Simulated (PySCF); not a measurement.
**Levels of Ac⁵⁸⁺ from EOM-EA-GCCSD**

Reference: closed-shell Ac⁵⁹⁺, [Ar] 3d10 4s2; one electron is added. Calculated with PySCF 2.14, two-component X2C-1e with screened spin-orbit coupling, an uncontracted even-tempered set (18 s from 4.4 bohr⁻², ratio 2.6; 15 p from 5.7 bohr⁻², ratio 2.6; 10 d from 5.7 bohr⁻², ratio 2.6; 6 f from 5.9 bohr⁻², ratio 2.8); frozen [Ar]; the 90 highest virtual spinors dropped; of the others 68 kept and the rest restored at second order. No Breit or QED terms. Binding energies in eV.

```json
{"level": "4p1/2", "Koopmans": "3893.1", "second order": "3894.7", "EOM-CCSD": "3894.4"}
{"level": "4p3/2", "Koopmans": "3627.6", "second order": "3629.6", "EOM-CCSD": "3629.6"}
```

For comparison, the ionisation energy of Ac⁵⁸⁺ is 3893 ± 6 eV (theoretical estimate listed by NIST; NIST Atomic Spectra Database, ionization energies).
